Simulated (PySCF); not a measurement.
**Core levels of SMILES [InH3], H$_{3}$In**

Cartesian coordinates in Å; atom numbers follow the order of the lines, from 1:
```xyz
4

In    0.0219   -0.0237   -0.0069
H     1.7548   -0.0065    0.0138
H    -0.8582    1.4699   -0.0378
H    -0.8352   -1.5301    0.0004
```

[PySCF integrals, density fitting: core levels; PBE0/pcJ-1 (dyall-v2z on In), isolated molecule, finite nuclei, PBE0-D3(BJ)/def2-SVP geometry]

Spinor energies are not binding energies: they lack relaxation and carry the functional's self-interaction error, while the splittings of deep shells compare well with spectra.

Problem. List the spinor energies −ε of In1 between 25 eV and 9 keV with their spin–orbit splittings (2c X2C, spin–orbit coupling included (SNSO)).

Solution. 
| shell | −ε (eV) | splitting (eV) |
| --- | --- | --- |
| 2s | 4185.2 |  |
| 2p1/2 | 3899.8 | 210.49 |
| 2p3/2 | 3689.3 |  |
| 3s | 804.5 |  |
| 3p1/2 | 689.1 | 38.46 |
| 3p3/2 | 650.6 |  |
| 3d3/2 | 447.2 | 7.75 |
| 3d5/2 | 439.4 |  |
| 4s | 126.21 |  |
| 4p1/2 | 88.01 | 6.75 |
| 4p3/2 | 81.25 |  |

Problem. What binding energies does ΔSCF with one localised hole give?

Solution. 
| atom | line | binding energy (eV) | −ε less binding energy (eV) | partner line (eV) |
| --- | --- | --- | --- | --- |
| In1 | 3d5/2 | 449.82 | -10.42 | 3d3/2 457.58 |

−ε falls short of the binding energy where the functional's self-interaction lifts the orbital by more than relaxation lowers the ion. The partner line adds the orbital splitting. Absolute values are off by a few eV, shifts between compounds are better.

Time and hardware: the PySCF run behind this (4 atoms in its input) took 14 s on one thread of Arm Neoverse V1, with a peak memory of 0.6 GiB. The host was shared, so the time is rough.
